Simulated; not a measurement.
The numbers below are computed, except where a source is named.
All-electron atom: Cm XX in [Xe] 4f14 5d9.

Level of theory: scalar-relativistic Kohn-Sham, PBE, spin-polarised, spherical densities, finite nucleus; open shells are filled with parallel spins first (spin-orbit coupling, left out, can overturn this in heavy ions); Fermi nuclear charge, rms radius 5.8153 fm (a radial shooting solver on a logarithmic mesh with Libxc functionals).

Energy parts (hartree):
total: -31086.6769
kinetic: 37218.6140
electron-nucleus: -78149.2076
Hartree: 10338.4016
exchange-correlation: -494.4850

Orbitals (lengths in bohr, moments of r in powers of bohr; <r^-3> diverges for s and p1/2; r(max) is where P^2 peaks; r(90%) holds 90 % of the orbital's charge):
| orbital | occ. | eigenvalue (hartree) | <r^4> | r(max) | <r^-3> | r(90%) |
|---|---|---|---|---|---|---|
| 1s up | 1 | -4744.309 | 1.558e-07 | 0.007511 | - | 0.0238 |
| 1s down | 1 | -4744.308 | 1.558e-07 | 0.007511 | - | 0.0238 |
| 2s up | 1 | -913.8040 | 0.00002087 | 0.04519 | - | 0.0841 |
| 2s down | 1 | -913.7939 | 0.00002087 | 0.04519 | - | 0.0841 |
| 2p up | 3 | -750.4965 | 0.00001985 | 0.03909 | 57040 | 0.0830 |
| 2p down | 3 | -750.4878 | 0.00001985 | 0.03909 | 57040 | 0.0830 |
| 3s up | 1 | -244.8025 | 0.0007333 | 0.1282 | - | 0.204 |
| 3s down | 1 | -244.7981 | 0.0007333 | 0.1282 | - | 0.204 |
| 3p up | 3 | -199.9012 | 0.0009032 | 0.1321 | 14080 | 0.215 |
| 3p down | 3 | -199.8964 | 0.0009031 | 0.1321 | 14080 | 0.215 |
| 3d up | 5 | -163.3748 | 0.0007011 | 0.1082 | 1503 | 0.203 |
| 3d down | 5 | -163.3671 | 0.0007011 | 0.1082 | 1503 | 0.203 |
| 4s up | 1 | -74.53139 | 0.01439 | 0.2847 | - | 0.426 |
| 4s down | 1 | -74.52231 | 0.01439 | 0.2847 | - | 0.426 |
| 4p up | 3 | -59.84711 | 0.02033 | 0.3061 | 3805 | 0.466 |
| 4p down | 3 | -59.83884 | 0.02032 | 0.3061 | 3805 | 0.466 |
| 4d up | 5 | -45.93363 | 0.02502 | 0.3085 | 374.3 | 0.493 |
| 4d down | 5 | -45.92382 | 0.02500 | 0.3086 | 374.3 | 0.492 |
| 4f up | 7 | -31.54838 | 0.02620 | 0.2652 | 85.67 | 0.500 |
| 4f down | 7 | -31.53794 | 0.02615 | 0.2652 | 85.69 | 0.500 |
| 5s up | 1 | -27.49380 | 0.2251 | 0.5807 | - | 0.845 |
| 5s down | 1 | -27.45304 | 0.2248 | 0.5804 | - | 0.844 |
| 5p up | 3 | -22.67285 | 0.3470 | 0.6428 | 1019 | 0.942 |
| 5p down | 3 | -22.62650 | 0.3469 | 0.6425 | 1020 | 0.942 |
| 5d up | 5 | -17.72713 | 0.5528 | 0.7075 | 91.10 | 1.06 |
| 5d down | 4 | -17.67953 | 0.5539 | 0.7072 | 91.13 | 1.06 |
| 6s up | 0 | -13.63285 | 2.412 | 1.098 | - | 1.52 |
| 6s down | 0 | -13.60592 | 2.422 | 1.099 | - | 1.52 |
| 6p up | 0 | -11.79736 | 3.639 | 1.224 | 355.1 | 1.69 |
| 6p down | 0 | -11.77562 | 3.653 | 1.225 | 353.9 | 1.69 |

The highest occupied level is 5d down at -481.08 eV. The electron density at the nucleus is 9.647e+06 e/bohr^3 (large components only).

The run behind this took 0.27 s of wall time on one thread (processor not recorded).
